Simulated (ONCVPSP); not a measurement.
# Gd: ONCV pseudisation with PBE, scalar-relativistic reference atom.

The input file (ONCVPSP 4.0.1):

```
# ATOM AND REFERENCE CONFIGURATION
# atsym  z   nc   nv     iexc    psfile
  Gd 64.00    9    5        4      upf
#
#   n    l    f
    1    0    2.00
    2    0    2.00
    2    1    6.00
    3    0    2.00
    3    1    6.00
    3    2   10.00
    4    0    2.00
    4    1    6.00
    4    2   10.00
    4    3    7.00
    5    0    2.00
    5    1    6.00
    5    2    1.00
    6    0    2.00
#
# PSEUDOPOTENTIAL AND OPTIMIZATION
# lmax
    3
#
#   l,   rc,      ep,       ncon, nbas, qcut
    0    2.40    0.00    3    8    6.50
    1    2.35    0.00    4    8    5.80
    2    2.50    0.00    4    7    3.80
    3    1.45    0.00    4    8   10.80
#
# LOCAL POTENTIAL
# lloc, lpopt,  rc(5),   dvloc0
    4    4    1.15    6.00
#
# VANDERBILT-KLEINMAN-BYLANDER PROJECTORs
# l, nproj, debl
    0    2    1.10
    1    3    2.80
    2    2    1.40
    3    1    0.90
#
# MODEL CORE CHARGE
# icmod, fcfact, rcfact
    0    0.00    0.00
#
# LOG DERIVATIVE ANALYSIS
# epsh1, epsh2, depsh
   -3.00    5.00    0.02
#
# OUTPUT GRID
# rlmax, drl
    6.00    0.01
#
# TEST CONFIGURATIONS
# ncnf
    4
# nvcnf
#   n    l    f
    5
    4    3    7.00
    5    0    2.00
    5    1    6.00
    5    2    1.00
    6    0    1.00
#
    5
    4    3    7.00
    5    0    2.00
    5    1    6.00
    5    2    1.00
    6    0    0.00
#
    5
    4    3    7.00
    5    0    2.00
    5    1    6.00
    5    2    0.00
    6    0    0.00
#
    5
    4    3    6.00
    5    0    2.00
    5    1    6.00
    5    2    2.00
    6    0    1.00
#
```

Command:

```bash
oncvpsp.x < Gd.dat > Gd.out
```

The program printed (shortened: citation, most of the input echo, consistency checks and plot data are left out):

```
ONCVPSP  (Optimized Norm-Conservinng Vanderbilt PSeudopotential)
scalar-relativistic version 4.0.1

#   n    l    f        energy (Ha)
    1    0    2.00    -1.8413233E+03
    2    0    2.00    -3.0402608E+02
    2    1    6.00    -2.7053147E+02
    3    0    2.00    -6.7400484E+01
    3    1    6.00    -5.7025972E+01
    3    2   10.00    -4.3338484E+01
    4    0    2.00    -1.3576592E+01
    4    1    6.00    -1.0157242E+01
    4    2   10.00    -5.4285288E+00
    4    3    7.00    -3.1960196E-01
    5    0    2.00    -1.8279399E+00
    5    1    6.00    -1.0019534E+00
    5    2    1.00    -9.3085780E-02
    6    0    2.00    -1.5162985E-01

Reference configufation results
  iterations    33
  all-electron total energy (Ha)   -1.12711197D+04

Begin loop to  construct optimized pseudo wave functions
and semi-local pseudopoentials for all angular momenta

Calculating optimized projector #   1

 for l=   0

    Fraction of norm inside rc  0.979087
    Optimizing pswf for qcut=   6.50 a_B^-1,  ecut=  21.10 Ha
    Residual kinetic energy error=  9.56D-09 Ha

    Energy error per electron        Cutoff
         Ha          eV             Ha
         0.01000     0.27211        8.19
         0.00100     0.02721       11.55
         0.00010     0.00272       14.17
         0.00001     0.00027       16.22

Calculating optimized projector #   2

 for l=   0

    Fraction of norm inside rc  0.097624
    Optimizing pswf for qcut=   6.50 a_B^-1,  ecut=  21.10 Ha
    Residual kinetic energy error=  6.16D-09 Ha

    Energy error per electron        Cutoff
         Ha          eV             Ha
         0.01000     0.27211        4.53
         0.00100     0.02721       10.14
         0.00010     0.00272       13.19
         0.00001     0.00027       15.59

   Wellstate for l =  1  n =  7
     eigenvalue =   1.7980
     asymptotic potential =   2.2980
     half-point radius =  3.7870

   Wellstate for l =  1  n =  9
     eigenvalue =   4.5980
     asymptotic potential =   5.0980
     half-point radius =  4.2965

Calculating optimized projector #   1

 for l=   1

    Fraction of norm inside rc  0.914040
    Optimizing pswf for qcut=   5.80 a_B^-1,  ecut=  16.82 Ha
    Residual kinetic energy error=  3.16D-07 Ha

    Energy error per electron        Cutoff
         Ha          eV             Ha
         0.01000     0.27211        5.31
         0.00100     0.02721        6.85
         0.00010     0.00272        9.05
         0.00001     0.00027       13.37

Calculating optimized projector #   2

 for l=   1

    Fraction of norm inside rc  0.224087
    Optimizing pswf for qcut=   5.80 a_B^-1,  ecut=  16.82 Ha
    Residual kinetic energy error=  3.00D-05 Ha

    Energy error per electron        Cutoff
         Ha          eV             Ha
         0.01000     0.27211        5.66
         0.00100     0.02721        7.67
         0.00010     0.00272       15.07
         0.00001     0.00027       27.37

Calculating optimized projector #   3

 for l=   1

    Fraction of norm inside rc  0.107547
    Optimizing pswf for qcut=   5.80 a_B^-1,  ecut=  16.82 Ha
    Residual kinetic energy error=  2.17D-04 Ha

    Energy error per electron        Cutoff
         Ha          eV             Ha
         0.01000     0.27211        8.53
         0.00100     0.02721       13.47
         0.00010     0.00272       21.35
         0.00001     0.00027       50.06

   Wellstate for l =  2  n =  7
     eigenvalue =   1.3069
     asymptotic potential =   1.8069
     half-point radius =  5.2636

Calculating optimized projector #   1

 for l=   2

    Fraction of norm inside rc  0.488736
    Optimizing pswf for qcut=   3.80 a_B^-1,  ecut=   7.21 Ha
    Residual kinetic energy error=  1.38D-03 Ha

    Energy error per electron        Cutoff
         Ha          eV             Ha
         0.01000     0.27211        5.44
         0.00100     0.02721        7.63
         0.00010     0.00272       22.47
         0.00001     0.00027       27.67

Calculating optimized projector #   2

 for l=   2

    Fraction of norm inside rc  0.137847
    Optimizing pswf for qcut=   3.80 a_B^-1,  ecut=   7.21 Ha
    Residual kinetic energy error=  5.70D-03 Ha

    Energy error per electron        Cutoff
         Ha          eV             Ha
         0.01000     0.27211        6.61
         0.00100     0.02721        9.02
         0.00010     0.00272       16.32
         0.00001     0.00027       27.82

Calculating optimized projector #   1

 for l=   3

    Fraction of norm inside rc  0.891888
    Optimizing pswf for qcut=  10.80 a_B^-1,  ecut=  58.33 Ha
    Residual kinetic energy error=  2.78D-04 Ha

    Energy error per electron        Cutoff
         Ha          eV             Ha
         0.01000     0.27211       48.75
         0.00100     0.02721       54.74
         0.00010     0.00272       92.97
         0.00001     0.00027      157.82

Construct Vanderbilt / Kleinmman-Bylander projectors

B matrix Hermiticity error, ll=   0
   1   2    1.3803E-04

  Orthonormal projector coefficients  5.3283E+00  1.3738E+00

B matrix Hermiticity error, ll=   1
   1   2   -3.0591E-04
   1   3   -4.2966E-04
   2   3   -2.1366E-04

  Orthonormal projector coefficients  5.3075E+00  2.0526E+00  2.8742E-01

B matrix Hermiticity error, ll=   2
   1   2   -7.7565E-05

  Orthonormal projector coefficients -4.2150E+01  2.3749E+00

Pseudoatom total energy -107.543260

Diagnostic tests using Vanderbilt-Kleinman-Bylander pseudopotentials
  1 or more projectors used as specified by nproj input data

   l    rcore       rmatch      e in        delta e   norm test  slope test

   0   2.4117000   2.4849245  -1.8279399   0.0000006   1.0001391   1.0001273
   0   2.4117000   2.4849245  -0.1516298   0.0000014   1.0000224   1.0000104

   1   2.3546771   2.4261702  -1.0019534  -0.0000002   1.0000965   1.0000985
   1   2.3546771   2.4261702   1.7980466   0.0000237   1.0001765   1.0001765
   1   2.3546771   2.4261702   4.5980466   0.0000235   1.0003579   1.0003579

   2   2.5148330   2.5911888  -0.0930858   0.0000026   1.0000263   1.0000573
   2   2.5148330   2.5911888   1.3069142   0.0000240   1.0002172   1.0002172

   3   1.4504238   1.4944619  -0.3196020   0.0000002   1.0000007   1.0000040

 Testing for bound ghosts
   n   l    E NL Schr. Eq   E Basis Diag.   E Cutoff

   1   0       -1.827939       -1.827868     45.62
   2   0       -0.151628       -0.137127     45.62

   2   1       -1.001954       -1.001938     71.55

       2                      -31.044245     40.72  WARNING - GHOST(-)
   3   2       -0.093083       -0.089496     40.72

   4   3       -0.319602       -0.318908    141.08

 Testing for highly-localized positive-energy ghosts
       l    <radius>/rc     E Basis Diag.   E Cutoff

Test configuration 0

   n   l     f        eae           eps        diff
   1   0  2.0000-1841.32329295
   2   0  2.0000 -304.02607810
   2   1  6.0000 -270.53147182
   3   0  2.0000  -67.40048395
   3   1  6.0000  -57.02597185
   3   2 10.0000  -43.33848399
   4   0  2.0000  -13.57659179
   4   1  6.0000  -10.15724169
   4   2 10.0000   -5.42852876
   4   3  7.0000   -0.31960196   -0.31960178    1.78D-07
   5   0  2.0000   -1.82793988   -1.82793924    6.47D-07
   5   1  6.0000   -1.00195343   -1.00195362   -1.86D-07
   5   2  1.0000   -0.09308578   -0.09308321    2.57D-06
   6   0  2.0000   -0.15162985   -0.15162847    1.38D-06

    Total energies and differences
      AE_ref= -1.12711197D+04  AE_tst= -1.12711197D+04  dif=  0.00D+00
      PS_ref= -1.07543260D+02  PS_tst= -1.07543260D+02  dif=  4.53D-11
      PSP excitation error= -4.53D-11

Test configuration 1

   n   l     f        eae           eps        diff
   1   0  2.0000-1841.55764028
   2   0  2.0000 -304.25927841
   2   1  6.0000 -270.76474124
   3   0  2.0000  -67.63334664
   3   1  6.0000  -57.25884306
   3   2 10.0000  -43.57134549
   4   0  2.0000  -13.80953925
   4   1  6.0000  -10.39020297
   4   2 10.0000   -5.66145858
   4   3  7.0000   -0.55235424   -0.55330966   -9.55D-04
   5   0  2.0000   -2.06090639   -2.06129696   -3.91D-04
   5   1  6.0000   -1.23463532   -1.23469539   -6.01D-05
   5   2  1.0000   -0.30882791   -0.30874083    8.71D-05
   6   0  1.0000   -0.34088189   -0.34090720   -2.53D-05

    Total energies and differences
      AE_ref= -1.12711197D+04  AE_tst= -1.12708755D+04  dif=  2.44D-01
      PS_ref= -1.07543260D+02  PS_tst= -1.07298969D+02  dif=  2.44D-01
      PSP excitation error= -7.48D-05

Test configuration 2

   n   l     f        eae           eps        diff
   1   0  2.0000-1841.83372001
   2   0  2.0000 -304.53364645
   2   1  6.0000 -271.03922720
   3   0  2.0000  -67.90680933
   3   1  6.0000  -57.53232382
   3   2 10.0000  -43.84486862
   4   0  2.0000  -14.08317225
   4   1  6.0000  -10.66389317
   4   2 10.0000   -5.93516214
   4   3  7.0000   -0.82556784   -0.82796409   -2.40D-03
   5   0  2.0000   -2.33421192   -2.33507828   -8.66D-04
   5   1  6.0000   -1.50610298   -1.50621430   -1.11D-04
   5   2  1.0000   -0.55777293   -0.55754302    2.30D-04

    Total energies and differences
      AE_ref= -1.12711197D+04  AE_tst= -1.12704308D+04  dif=  6.89D-01
      PS_ref= -1.07543260D+02  PS_tst= -1.06854138D+02  dif=  6.89D-01
      PSP excitation error= -2.44D-04

Test configuration 3

psatom: WARNING lschvkbb convergence error n,l,iter=   3   2   4
ea(ii),et,emin,emax -1.010626E-01 -1.111689E-01 -1.111689E-01 -1.111689E-01
run_config: WARNING for fully non-local PS atom, stg. 1
 WARNING no output for configuration 4

Test configuration 4

   n   l     f        eae           eps        diff
   1   0  2.0000-1841.82903182
   2   0  2.0000 -304.55445375
   2   1  6.0000 -271.05604003
   3   0  2.0000  -67.96824299
   3   1  6.0000  -57.59290661
   3   2 10.0000  -43.90162915
   4   0  2.0000  -14.11896261
   4   1  6.0000  -10.69163723
   4   2 10.0000   -5.94996370
   4   3  6.0000   -0.79911249   -0.77498020    2.41D-02
   5   0  2.0000   -2.19776968   -2.21598163   -1.82D-02
   5   1  6.0000   -1.34296711   -1.35113890   -8.17D-03
   5   2  2.0000   -0.35755553   -0.35501133    2.54D-03
   6   0  1.0000   -0.35945467   -0.36109110   -1.64D-03

    Total energies and differences
      AE_ref= -1.12711197D+04  AE_tst= -1.12705336D+04  dif=  5.86D-01
      PS_ref= -1.07543260D+02  PS_tst= -1.06967781D+02  dif=  5.75D-01
      PSP excitation error=  1.06D-02
```

Note: ghosts flagged at negative energy: d at -844.8 eV; no localised positive-energy state flagged. A true bound ghost makes a file unfit for plane-wave use.

The run took about 8.2 s on one core of a shared server CPU.
